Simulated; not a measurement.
Cm, 96 electrons, occupied as [Rn] 5f7 6d1 7s2 (the NIST ground configuration). Calculated with a radial shooting solver on a logarithmic mesh with Libxc functionals: scalar-relativistic Kohn-Sham, LDA (Slater exchange, Perdew-Zunger correlation), spin-polarised, spherical densities, finite nucleus; open shells are filled with parallel spins first (spin-orbit coupling, left out, can overturn this in heavy ions); Fermi nuclear charge, rms radius 5.8153 fm.

Local quantities along the radius. ELF = 1/(1 + alpha^2) is the electron localisation function; alpha = (tau - tau_W)/tau_unif compares the Pauli kinetic energy density with that of the uniform gas (summed over spins); r v_xc is r times the local exchange-correlation potential of spin up (hartree bohr). tau is taken from the large components.

r (bohr)    ELF    alpha    r v_xc
0.001609  0.999  0.02736   -0.1813
0.002216  0.999  0.03572   -0.2259
0.003076  0.997  0.05083   -0.2785
0.004236  0.994  0.07930   -0.3347
0.005833  0.981   0.1402   -0.3915
0.008033  0.925   0.2854   -0.4427
0.01106   0.709   0.6405   -0.4842
0.01523   0.393    1.243   -0.5253
0.02098   0.371    1.301   -0.5994
0.02889   0.628   0.7703   -0.7218
0.03979   0.744   0.5867   -0.8397
0.05479   0.527   0.9466   -0.8969
0.07546   0.364    1.323   -0.9693
0.1047    0.658   0.7209    -1.151
0.1442    0.589   0.8351    -1.219
0.1986    0.325    1.440    -1.238
0.2736    0.686   0.6772    -1.453
0.3767    0.561   0.8842    -1.414
0.5188    0.336    1.405    -1.299
0.7145    0.643   0.7444    -1.423
0.9839    0.463    1.078    -1.388
1.355     0.504   0.9918    -1.310
1.866     0.501   0.9989    -1.164
2.59      0.232    1.817   -0.9532
3.567     0.324    1.443   -0.8315
4.912     0.548   0.9073   -0.7062
6.765     0.243    1.765   -0.4944
9.316     0.009    10.29   -0.2599
12.83     0.000    153.5  -0.09426

On this mesh the ELF has minima near r = 0.018, 0.075, 0.20, 0.52, 1.2, 3.0 bohr, which separate the shells, and maxima near 0.040 (0.74), 0.12 (0.70), 0.32 (0.70), 0.71 (0.64), 1.6 (0.55), 4.9 (0.55).

The calculation behind this needed 0.36 s (wall time) on one thread (processor not recorded).
